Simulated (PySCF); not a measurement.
Bonds: Ge1-Ge2, Ge1-Ge6, Ge1-C10, Ge1-C14. Ge2 carries H3, H4, H5; Ge6 carries H7, H8, H9; C10 carries H11, H12, H13; C14 carries H15, H16, H17.

Geometry: PBE0-D3(BJ)/def2-SVP; GIAO shifts from PySCF, gas phase, non-relativistic, averaged over equivalent atoms.

At PBE0/pcSseg-1 (pcSseg-2 on Ge) (283 basis functions, 3.4 min wall time on 1 thread of an Intel Xeon, shared host):
```json
{"atoms": "H3/H4/H5/H7/H8/H9", "δ (ppm)": "3.65"}
{"atoms": "H11/H12/H13/H15/H16/H17", "δ (ppm)": "0.56"}
{"atoms": "C10/C14", "δ (ppm)": "-0.3"}
```

Scale: ¹H (σ = 31.27 ppm), ¹³C (σ = 184.41 ppm) against TMS (reference shieldings calculated alike).

What do these become at PBE/pcSseg-1 (pcSseg-2 on Ge)?

## Answers


```json
{"atoms": "H3/H4/H5/H7/H8/H9", "δ at PBE/pcSseg-1 (pcSseg-2 on Ge)": "3.72", "change": "+0.07"}
{"atoms": "H11/H12/H13/H15/H16/H17", "δ at PBE/pcSseg-1 (pcSseg-2 on Ge)": "0.62", "change": "+0.06"}
{"atoms": "C10/C14", "δ at PBE/pcSseg-1 (pcSseg-2 on Ge)": "1.7", "change": "+2.0"}
```

References, each an isolated molecule treated in the same way: ¹H (31.20 ppm) and ¹³C (180.03 ppm) against TMS.

The largest change is at C10/C14 (carbon bonded to Ge, 3 H). Cost: 283 basis functions, 3.5 min wall time on 1 thread of an Intel Xeon, shared host.

Relativistic effects, spin–orbit coupling among them, are left out; they matter for Ge and for the light atoms bonded to it.
